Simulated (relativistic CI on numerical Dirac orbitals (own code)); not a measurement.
Sensitivity of the levels of Cm+ to α and to the nuclear radius

Method of calculation: Dirac-Coulomb-Breit CI, separate exchange-only KLI orbitals for each configuration, valence Slater integrals scaled by 0.85, P86 correlation energy added to each configuration, derivatives by finite differences, QED left out (own radial code, finite nucleus).

CI space (outside the closed core [Rn] 7s2): 5f⁷. The list is cut by size and lacks configurations that can hold low levels.

With x = (α/α₀)² − 1 an excitation energy changes as ω = ω₀ + qx; K = 2q/ω₀ is the relative enhancement. Terms are leading LS components, so labels can repeat. The field-shift factor is F = δν/δ⟨r²⟩ for the transition from the lowest level.

Lowest level 5f⁷ ⁸S°7/2.

```csv
Level,ω₀ (cm⁻¹),q (cm⁻¹),K,F (GHz/fm²)
5f⁷ ⁴D°7/2,18693.9,-11330,-1.21,2.75
5f⁷ ⁶P°5/2,21723.9,-6032,-0.555,4.67
5f⁷ ⁶I°7/2,22642.3,-6680,-0.59,4.83
5f⁷ ⁶P°3/2,23763.0,-3674,-0.309,5.68
5f⁷ ⁶I°9/2,24087.6,-6886,-0.572,5.12
5f⁷ ⁶I°17/2,25485.4,-4652,-0.365,5.69
5f⁷ ⁶I°11/2,25896.8,-3800,-0.293,6.16
5f⁷ ⁶I°13/2,26745.5,-2789,-0.209,6.51
5f⁷ ⁶I°15/2,27011.8,-2026,-0.15,6.66
5f⁷ ⁶D°9/2,27716.9,-4618,-0.333,6.36
5f⁷ ⁶D°7/2,30106.2,-4801,-0.319,6.97
5f⁷ ⁶D°1/2,31680.8,149.7,0.00945,8.41
5f⁷ ⁶I°7/2,31974.4,-4725,-0.296,7.6
```

For a near-neutral ion this model can misplace configurations by up to about 10,000 cm⁻¹ (more where the count of f electrons changes) and terms by 10 to 25 % of their spread. Rates follow the energies as ν³ (E1, M1) or ν⁵ (E2), so they and the lifetimes can be off by large factors. The fine structure of a lone outer electron comes out too small, for d and f at times inverted, and misplaced configurations move strength between like terms.
